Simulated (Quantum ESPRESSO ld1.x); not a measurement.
Problem. Valence configurations of Th+ (all share [Rn]). Method: scalar-relativistic Kohn-Sham, LDA (Slater exchange, Perdew-Wang correlation), spin-polarised, spherical densities, point nucleus; open shells are filled with parallel spins first; computed with ld1.x of Quantum ESPRESSO 7.5. Order these by energy: 5f0.5 6d0.5 7s2; 6d1 7s1.5 7p0.5; 5f1 6d1 7s1; 5f0.5 6d1 7s1.5; 5f2 6d1; 7s2 7p1; 6d1 7s2; 6d1 7s1 7p1; 6d2 7s1; 6d1 7p2.

Solution. From the lowest, in eV above it: 5f0.5 6d0.5 7s2 0.000; 5f0.5 6d1 7s1.5 0.209; 5f1 6d1 7s1 0.415; 6d2 7s1 0.488; 6d1 7s2 0.583; 6d1 7s1.5 7p0.5 2.475; 5f2 6d1 3.454; 6d1 7s1 7p1 4.162; 7s2 7p1 4.676; 6d1 7p2 8.688. NIST lists [Rn] 6d1 7s2 as the ground configuration; this level of theory puts 5f0.5 6d0.5 7s2 lower, by 0.583 eV. The energies are those of spherical high-spin densities, not of single terms.

Time and hardware: 10 timed runs behind this took 1.6 to 2.6 s of wall time each (median 2 s), on one thread (processor not recorded).
